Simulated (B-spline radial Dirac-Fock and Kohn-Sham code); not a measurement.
# Electron momentum distribution of Og: Compton profiles

System: atomic oganesson, 1s2 2s2 2p6 3s2 3p6 3d10 4s2 4p6 4d10 4f14 5s2 5p6 5d10 5f14 6s2 6p6 6d10 7s2 7p6 (predicted ground configuration).

The run's input, task.json:

```json
{"items": [{
  "Z": 118,
  "q": 0,
  "cfg": [[1, 0, 2], [2, 0, 2], [2, 1, 6], [3, 0, 2], [3, 1, 6], [3, 2, 10], [4, 0, 2], [4, 1, 6], [4, 2, 10], [4, 3, 14], [5, 0, 2], [5, 1, 6], [5, 2, 10], [5, 3, 14], [6, 0, 2], [6, 1, 6], [6, 2, 10], [7, 0, 2], [7, 1, 6]],
  "A": 295,
  "rrms": 6.1352,
  "do": ["scatter"],
  "s": [0.0, 0.05, 0.1, 0.15, 0.2, 0.25, 0.3, 0.35, 0.4, 0.45, 0.5, 0.6, 0.7, 0.8, 0.9, 1.0, 1.1, 1.2, 1.4, 1.6, 1.8, 2.0, 2.5, 3.0, 3.5, 4.0, 5.0, 6.0],
  "pz": [0, 0.1, 0.2, 0.3, 0.4, 0.5, 0.6, 0.8, 1.0, 1.2, 1.4, 1.6, 1.8, 2.0, 2.5, 3.0, 4.0, 5.0, 7.0, 10.0, 15.0, 20.0, 30.0, 40.0, 60.0, 100.0],
  "hv_scatter": [1000, 2000, 5000, 8047.8, 10000, 17479.3, 20000, 30000, 50000, 100000, 200000, 500000, 1000000]
}]}
```

Launch: `python xray_run.py task.json out`

Ground-state iterations (step, energy in Ha, error):

```
  1 -54793.56717379 1.13e+01
  2 -54805.69876889 6.02e-01
  3 -54806.35189767 2.39e-01
  4 -54806.41671230 1.02e-01
  5 -54806.42595831 1.79e-02
  6 -54806.42676130 2.19e-03
  7 -54806.42679281 2.77e-04
  8 -54806.42679544 8.96e-05
  9 -54806.42679600 3.60e-05
 10 -54806.42679604 2.81e-06
 11 -54806.42679604 4.23e-07
```

Level of theory: the impulse approximation on configuration-average Dirac-Fock orbitals; a B-spline atomic structure program. pz is in atomic units of momentum; subshell profiles are per electron, for a selection of subshells; open shells are spread over both j values by their weights.

```
 pz   J total   J 4s1/2   J 4f5/2   J 6d3/2   J 7p3/2
  0     14.09    0.0741    0.0307     0.210     0.737
0.1     14.05    0.0740    0.0307     0.210     0.736
0.2     13.87    0.0740    0.0307     0.210     0.722
0.3     13.50    0.0739    0.0307     0.210     0.675
0.4     12.91    0.0737    0.0307     0.210     0.589
0.5     12.19    0.0735    0.0307     0.210     0.478
0.6     11.42    0.0733    0.0307     0.210     0.363
0.8     10.07    0.0726    0.0307     0.208     0.176
  1     9.108    0.0718    0.0307     0.202    0.0745
1.2     8.445    0.0709    0.0307     0.193    0.0334
1.4     7.928    0.0698    0.0307     0.178    0.0217
1.6     7.456    0.0685    0.0307     0.160    0.0201
1.8     6.991    0.0671    0.0307     0.139    0.0199
  2     6.534    0.0656    0.0307     0.117    0.0186
2.5     5.516    0.0612    0.0307    0.0672    0.0113
  3     4.789    0.0564    0.0307    0.0336   0.00511
  4     3.932    0.0458    0.0307   0.00973   0.00188
  5     3.258    0.0352    0.0306   0.00803   0.00173
  7     2.133    0.0188    0.0300   0.00475  0.000497
 10     1.378   0.00908    0.0264  0.000934  0.000236
 15    0.7868   0.00790    0.0157  0.000621  5.43e-05
 20    0.4694   0.00433   0.00711  0.000166  2.95e-05
 30    0.2008  0.000845   0.00114  7.06e-05  8.90e-06
 40    0.1016  0.000746  0.000189  4.44e-05  2.30e-06
 60   0.03543  0.000186  8.42e-06  7.85e-06  1.70e-06
100  0.009384  2.20e-05    < 1e-6    < 1e-6    < 1e-6
```

J(0) = 14.09. The 7p3/2 subshell gives the largest part, 21 %.

Mean momentum ⟨p⟩ by subshell (a.u.): 1s1/2 206, 2s1/2 72.4, 2p1/2 92.3, 2p3/2 55.9, 3s1/2 32.7, 3p1/2 39.0, 3p3/2 28.3, 3d3/2 33.9, 3d5/2 31.8, 4s1/2 17.4, 4p1/2 19.7, 4p3/2 15.6, 4d3/2 17.7, 4d5/2 16.8, 4f5/2 18.9, 4f7/2 18.5, 5s1/2 9.50, 5p1/2 10.4, 5p3/2 8.41, 5d3/2 8.97, 5d5/2 8.54, 5f5/2 8.51, 5f7/2 8.31, 6s1/2 4.78, 6p1/2 5.01, 6p3/2 3.84, 6d3/2 3.59, 6d5/2 3.35, 7s1/2 1.84, 7p1/2 1.80, 7p3/2 1.14.

Values without a named source are computed, but for edge energies of neutral atoms, which are taken from tables.
